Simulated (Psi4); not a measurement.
The Psi4 input:
```
memory 2 GB

molecule {
-1 1
  O    -1.06017647   -0.42035133   -0.00039719
  C     0.00193940    0.63730099   -0.02155352
  O     1.13549551    0.10277181    0.01219052
  H    -0.61418871   -1.28316976    0.03497448
}

set basis def2-svp

energy('r2scan')
print_variables()
```

Task: What does this run give for the number of basis functions, nuclear repulsion energy, total energy?

Result: 
```json
{
  "number_of_basis_functions": "47",
  "nuclear_repulsion_energy": "60.0348 Eh",
  "total_energy": "-188.8750 Eh"
}
```

A gas-phase anion may not be bound at this level; its values then depend on the basis.
